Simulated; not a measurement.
Input (wB97X/def2-TZVPD):

Input:
```yaml
crystal:
  periodic: [false, false, false]
  atoms:
    - {symbol: In, position_ang: [0.05733236, -0.09927199, -0.24914289]}
    - {symbol: F, position_ang: [-1.71727642, -0.80244287, 0.47243683]}
    - {symbol: F, position_ang: [-0.07684334, 1.93697527, -0.24160162]}
    - {symbol: F, position_ang: [1.48197692, -0.59405154, 1.12560944]}
basis:
  gaussian:
    orbitals: def2-TZVPD
hamiltonian:
  xc: {name: wB97X}
```

End of the output:

```
integrals: 0.12 GiB planned
1069 factors; their error is unknown
integrals: 0.16 GiB planned
286 factors; integrals over basis functions are off by at most 2.4e-5 eV
mean field: 0.94 GiB planned
mean field evaluation 1: about -13320.9624 eV, gradient 6.8e1 eV
mean field evaluation 2: about -13312.8463 eV, gradient 1.1e2 eV
mean field evaluation 4: about -13328.4221 eV, gradient 9.1e-1 eV
mean field evaluation 8: about -13328.4510 eV, gradient 1.2e-1 eV
mean field evaluation 16: about -13328.4510 eV, gradient 3.8e-5 eV
mean field -13328.45099678 eV, -489.8115397832 hartree, gradient 3.8e-5 eV, S^2 0.000000; 0 other end points of the search recorded, 0 dependent functions left out
reference -13328.45094961 eV, -489.8115380498 hartree; 24, 24 occupied and 152, 152 virtual orbitals, 1069 factors
Total energy: -13328.45094961 eV, -489.8115380498 hartree
```
